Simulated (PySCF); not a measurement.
Correlation energy of Ni(2+) (nickel, charge +2)

[Ar] 3d7 4s1, high-spin 5F determinant (an excited configuration). Computed with PySCF 2.14 in x2c-TZVPPall (6s5p4d2f1g, 64 functions), with scalar relativity by spin-free X2C-1e. Frozen: [Ar]; 8 electrons correlated.

```json
{"level": "CCSD", "correlation energy (mhartree)": "-190.55"}
{"level": "(T)", "correlation energy (mhartree)": "-2.89"}
{"level": "CCSD(T)", "correlation energy (mhartree)": "-193.44"}
```

Diagnostics: T1 = 0.0061, D1 = 0.0145, largest double amplitude 0.015.

Problem. Is a single reference adequate?

Solution. Yes: T1 lies below 0.03 and no double amplitude reaches 0.07.
